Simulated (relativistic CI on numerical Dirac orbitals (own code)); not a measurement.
Radial Dirac CI calculation of At⁴²⁺.

Command:

```sh
python run_levels.py task.json out
```

Input:

```
atom At  Z=85  charge=42  electrons=43
nucleus A=210  rms_radius_fm=5.5391
hamiltonian dirac-coulomb  breit=on  qed=on  c_scale=1
orbitals kli  potential=per-configuration
slater_scale 1
correlation none
mixing on
grid step=0.0125 r_max=2.45
scf mixing=0.4 start=green max_iterations=150 tolerance=2e-08 node_fill=0.05
configurations
  [Kr] 4d7
  [Ar] 3d10 4s2 4p5 4d8
  [Ar] 3d10 4s2 4p4 4d9
end
```

Output:

```
SCF 1: [Kr] 4d7
 iter      energy (Ha)   residual   last orbital (Ha)
    1    -21520.970688   7.74e+00   -127.06645
    2    -21715.980295   4.26e+00   -103.02018
    3    -21797.001041   2.14e-01    -78.80268
    4    -21797.234898   1.36e-01    -79.40731
    5    -21797.312162   1.14e-03    -78.60839
    6    -21797.312269   2.25e-04    -78.60951
    7    -21797.312275   1.23e-05    -78.60848
    8    -21797.312275   3.20e-07    -78.60841
    9    -21797.312275   3.87e-07    -78.60841
   10    -21797.312275   3.95e-09    -78.60841
SCF 2: [Ar] 3d10 4s2 4p5 4d8
 iter      energy (Ha)   residual   last orbital (Ha)
    1    -21507.762488   7.74e+00   -127.06645
    2    -21704.249759   4.26e+00   -102.95781
    3    -21785.689309   2.14e-01    -78.72073
    4    -21785.931213   1.35e-01    -79.33803
    5    -21786.007397   1.09e-03    -78.53367
    6    -21786.007506   1.86e-04    -78.53404
    7    -21786.007512   8.67e-06    -78.53263
    8    -21786.007512   2.75e-07    -78.53260
    9    -21786.007512   8.29e-09    -78.53260
SCF 3: [Ar] 3d10 4s2 4p4 4d9
 iter      energy (Ha)   residual   last orbital (Ha)
    1    -21494.386355   7.75e+00   -127.06645
    2    -21692.375351   4.26e+00   -102.89581
    3    -21774.239653   2.15e-01    -78.63954
    4    -21774.489270   1.36e-01    -79.27165
    5    -21774.565713   1.27e-03    -78.45936
    6    -21774.565825   1.78e-04    -78.45901
    7    -21774.565831   4.14e-06    -78.45729
    8    -21774.565831   7.48e-07    -78.45731
    9    -21774.565831   3.31e-07    -78.45730
   10    -21774.565831   1.71e-09    -78.45730
orbital energies (Ha): 3p3/2 -192.5511  3d3/2 -175.1691  3d5/2 -170.5426  4s -99.0939  4p1/2 -94.3069  4p3/2 -87.5905  4d3/2 -79.9981  4d5/2 -78.6084
configuration averages (Ha): Dirac-Coulomb, Breit, QED
  4p6 4d7                     -21797.312275   27.739878   19.524828
  4p5 4d8                     -21786.007512   27.675725   19.512558
  4p4 4d9                     -21774.565831   27.612211   19.500293
levels: no., configuration, term, J, E (cm-1), weight
   1 4p6 4d7                4F   9/2              0.0  0.58
   2 4p6 4d7                2P   3/2          46083.5  0.49
   3 4p6 4d7                2D   5/2          73099.5  0.51
   4 4p6 4d7                4F   7/2         279982.8  0.85
   5 4p6 4d7                4F   9/2         310222.9  0.37
   6 4p6 4d7                4P   3/2         316032.6  0.36
   7 4p6 4d7                4P   5/2         325065.3  0.58
   8 4p6 4d7                4P   1/2         330960.0  0.51
   9 4p6 4d7                2H   11/2        346064.2  1.00
  10 4p6 4d7                2F   7/2         368663.1  0.55
  11 4p6 4d7                2F   5/2         383353.0  0.61
  12 4p6 4d7                2D   3/2         451024.6  0.89
  13 4p6 4d7                4F   5/2         589730.4  0.64
  14 4p6 4d7                4P   3/2         604526.7  0.37
lowest total energy -21751.877291 Ha
end: converged
```

Against the reference input this run has: end of the grid at 2.45 bohr. The reference run ends at -21751.877291 Ha with Breit and QED terms. The change (end of the grid at 2.45 bohr) leaves the energy and the levels as they were.
